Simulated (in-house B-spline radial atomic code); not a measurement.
Response of neutral nobelium as one setting changes: the share of exact exchange in a PBE hybrid. A dash marks a strongly mixed or unbound state. Computed with a B-spline radial code for spherical atoms: linear response of the closed shell [Rn] 5f14 7s2 with the functional's adiabatic kernel; scalar-relativistic (spin-free one-electron X2C), finite nucleus, no spin-orbit coupling, no double excitations, S, P, D and F terms only; shells from n = 5 respond. Only terms of natural parity with L up to 3 were computed.

Spin-orbit coupling is strong here, so these LS terms don't match observed levels.

| share of exact exchange in a PBE hybrid | lowest 1P (eV) | lowest 3P, Tamm-Dancoff (eV) | minus highest occupied level (eV) | α (bohr³) |
| --- | --- | --- | --- | --- |
| 0 | 7s → 7p 3.558 | 7s → 7p 2.804 | 4.095 | 114.3 |
| 0.1 | 7s → 7p 3.540 | 7s → 7p 2.754 | 4.317 | 117.1 |
| 0.2 | 7s → 7p 3.520 | 7s → 7p 2.702 | 4.539 | 120 |
| 0.3 | 7s → 7p 3.497 | 7s → 7p 2.650 | 4.760 | 123 |
| 0.4 | 7s → 7p 3.473 | 7s → 7p 2.597 | 4.980 | 126.1 |
| 0.5 | 7s → 7p 3.447 | 7s → 7p 2.543 | 5.198 | 129.4 |
| 0.6 | ? | ? | ? | ? |
| 0.7 | ? | ? | ? | ? |
| 0.8 | 7s → 7p 3.359 | 7s → 7p 2.382 | 5.844 | 139.7 |
| 0.9 | 7s → 7p 3.328 | 7s → 7p 2.327 | 6.056 | 143.4 |
| 1 | 7s → 7p 3.295 | 7s → 7p 2.273 | 6.266 | 147.2 |

(1) What belongs in the row for 0.7?

(2) What belongs in the row for 0.6?

Results:

(1) lowest 1P (eV): 7s → 7p 3.390; lowest 3P, Tamm-Dancoff (eV): 7s → 7p 2.436; minus highest occupied level (eV): 5.631; α (bohr³): 136.1.

(2) lowest 1P (eV): 7s → 7p 3.419; lowest 3P, Tamm-Dancoff (eV): 7s → 7p 2.490; minus highest occupied level (eV): 5.415; α (bohr³): 132.7.

Cost: 7 timed runs behind this took 5 to 7 s of wall time each (median 6.6 s), on one thread of Arm Neoverse N1. The hosts were shared with other jobs, which can slow a run.
